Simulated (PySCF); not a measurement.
C$_{3}$H$_{10}$AlCl$_{2}$N (SMILES CNC.[CH3][Al]([Cl])[Cl]), singlet, at a GFN2-xTB geometry (such geometries of metal compounds can be far from the true shape), atoms displaced at random by about 0.03 Å a coordinate.

Input for PySCF:
```python
from pyscf import gto, scf, dft

mol = gto.M(
    atom='''
Al    0.508777    0.324067   -0.212323
Cl    0.380689    1.777577    1.258561
Cl    1.852589   -1.165450    0.111722
C     0.235076    0.894638   -2.056613
H     1.045680    1.413857   -2.493874
H    -0.689924    1.468130   -2.302854
H     0.154622    0.053165   -2.806951
C    -1.455533   -1.948621   -0.591401
N    -1.280134   -0.784280    0.165490
C    -2.533287    0.086690    0.232493
H    -2.298397   -2.557559   -0.246219
H    -1.633977   -1.602199   -1.620692
H    -0.542697   -2.492036   -0.566081
H    -1.088935   -1.052171    1.251543
H    -3.323952   -0.449442    0.615362
H    -2.678186    0.480806   -0.747232
H    -2.290246    1.022301    0.862346
''',
    basis='sto-3g',
    charge=0,
    spin=0,
    verbose=4,
)

mf = dft.RKS(mol)
mf.xc = 'b3lyp'
mf.kernel()
g = mf.nuc_grad_method()
grad = g.kernel()
```

Question: Estimate the number of basis functions that B3LYP/STO-3G, gradient run with PySCF returns for this input.

Answer: 57

Question: Estimate the total energy that B3LYP/STO-3G, gradient returns for this input.

Answer: -1323.040443 Ha

Question: Predict the HOMO energy from B3LYP/STO-3G, gradient.

Answer: -5.34 eV

Question: What dipole moment does B3LYP/STO-3G, gradient give?

Answer: 6.57 D

Question: Roughly what does it cost on one core?

Answer: about 12 core-seconds (a rough figure).
